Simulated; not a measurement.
A set of 12 reactions (ligand exchange), with CCSD(T)/CBS values in kJ/mol:

```json
{"reaction": "`[SiH3]/C=C/[SiH2]Cl` + `[CH3][AlH][SH]` → `[CH3][AlH][S][SiH3]` + `C=C[SiH2]Cl`", "ΔE": "-63.2"}
{"reaction": "`[SiH3]/C=C/[SiH2]Cl` + `BN[SiH3]` → `BN([SiH3])[SiH2]Cl` + `C=C[SiH3]`", "ΔE": "-49.3"}
{"reaction": "`O[SiH](Cl)[SiH2]Cl` + `[OH][GeH3]` → `O[SiH](Cl)[O][GeH3]` + `[SiH3]Cl`", "ΔE": "-146.3"}
{"reaction": "`O[SiH](Cl)[SiH2]Cl` + H–F → `O[SiH](F)[SiH2]Cl` + HCl", "ΔE": "-37.8"}
{"reaction": "`[CH3][Ti-]1([Cl])([Cl])[O]C=CC=[O+]1` + H–F → `[CH3][Ti-]1([F])([Cl])[O]C=CC=[O+]1` + HCl", "ΔE": "-13.8"}
{"reaction": "`O[SiH](Cl)[SiH2]Cl` + HCl → `Cl[SiH2][SiH](Cl)Cl` + H₂O", "ΔE": "0.0"}
{"reaction": "`NB(O[SiH3])O[SiH3]` + `O[SiH](F)F` → `F[SiH](F)O[SiH3]` + `NB(O)O[SiH3]`", "ΔE": "-9.6"}
{"reaction": "`NB(O[SiH3])O[SiH3]` + HCl → `NB(Cl)O[SiH3]` + `O[SiH3]`", "ΔE": "40.0"}
{"reaction": "`[OH][Zr]([F])([Cl])[Cl]` + NH₃ → `[NH2][Zr]([F])([Cl])[Cl]` + H₂O", "ΔE": "64.8"}
{"reaction": "`[OH][Zr]([F])([Cl])[Cl]` + HBr → `[F][Zr]([Cl])([Cl])[Br]` + H₂O", "ΔE": "-25.2"}
{"reaction": "`[SiH3]/C=C/[SiH2]Cl` + `O[Si]F` → `F[Si]O[SiH3]` + `C=C[SiH2]Cl`", "ΔE": "-98.9"}
{"reaction": "`O=C=[N][Ge]([Cl])([Cl])[Cl]` + H–F → `[F][Ge]([Cl])([Cl])[Cl]` + `N=C=O`", "ΔE": "-9.7"}
```

Program: an electronic-structure code. Geometries: PBE0-D4/def2-TZVP. ΔE: electronic, gas phase. CCSD(T)/CBS is the MP2 limit (def2-TZVPP, def2-QZVPP) plus CCSD(T) − MP2 in def2-TZVPP, frozen cores. This one scheme is used for every species. Double bonds are as drawn, so ΔE can hold a change between cis and trans. Functionals use def2-TZVPP. B3LYP here is the variant with VWN-RPA as its local correlation; programs differ in this. Elements past krypton have def2 core potentials. For Br, Ge, Ti, Zr outer-core shells are correlated without core-valence functions, which leaves a few kJ/mol of doubt a bond. Scalar relativity is left out up to krypton. Each species was taken in one conformer, which may not be the lowest.

Problem. Give the mean, mean absolute and largest difference (level minus CCSD(T)/CBS, kJ/mol) for: r2SCAN-D4, B3LYP-D4, ωB97X-V, ωB97M-V, PBE, r2SCAN, B3LYP, HF/def2-TZVPP, MP2/def2-TZVPP, SCS-MP2/def2-TZVPP, CCSD(T)/def2-TZVPP, HF/def2-QZVPP, SCS-MP2/def2-QZVPP, HF/CBS(def2). (Best estimate.)

Solution. Computed: 
```tsv
level	mean	mean absolute	largest
r2SCAN-D4	-1.0	5.2	-16.6
B3LYP-D4	-0.2	4.7	-13.2
ωB97X-V	-0.7	5.7	-20.2
ωB97M-V	-1.0	4.5	-15.3
PBE	1.9	10.0	29.1
r2SCAN	-1.4	5.7	-18.6
B3LYP	-1.5	8.5	-20.5
HF/def2-TZVPP	-5.6	11.7	-28.1
MP2/def2-TZVPP	0.0	2.8	-8.4
SCS-MP2/def2-TZVPP	-1.1	3.5	-11.5
CCSD(T)/def2-TZVPP	0.1	2.9	-7.7
HF/def2-QZVPP	-6.3	12.6	-30.1
SCS-MP2/def2-QZVPP	-1.4	2.5	-10.3
HF/CBS(def2)	-6.4	12.7	-30.4
```

The largest T1 diagnostic in the set is 0.023, for `[CH3][Ti-]1([Cl])([Cl])[O]C=CC=[O+]1` (customary mark 0.02).

CCSD(T)/CBS is a level of theory with its own doubt, and the functionals carry their triple-zeta basis error, so these figures describe this set and don't rank the functionals.

Wall times of runs on species here (2 to 15 atoms): PBE0-D4/def2-TZVPP single point (34 runs), 0.15 to 8 s each on 2 to 5 threads, plus one NVIDIA H100 GPU for 2 of the runs; B3LYP-D4/def2-TZVPP single point (34 runs), 0.25 to 11 s each on 2 to 5 threads, plus one NVIDIA H100 GPU for 2 of the runs; wB97X-V/def2-TZVPP single point (34 runs), 0.4 to 16 s each on 2 to 5 threads, plus one NVIDIA H100 GPU for 2 of the runs; CCSD(T)/def2-QZVPP single point (10 runs), 0.75 to 29 s each on 2 to 4 threads, plus one NVIDIA H100 GPU for 2 of the runs; PBE0-D4/def2-TZVP relaxation (34 runs), 0.65 s to 3 min each on 2 to 5 threads, plus one NVIDIA H100 GPU for 2 of the runs; PBE0-D4/def2-TZVP vibrational analysis (32 runs), 0.8 s to 4.3 min each on 2 to 5 threads, plus one NVIDIA H100 GPU for 2 of the runs. They ran on various AMD EPYC, Arm Neoverse and Intel Xeon processors (where recorded). Some hosts and some GPUs were shared with other jobs. The program was a development build.
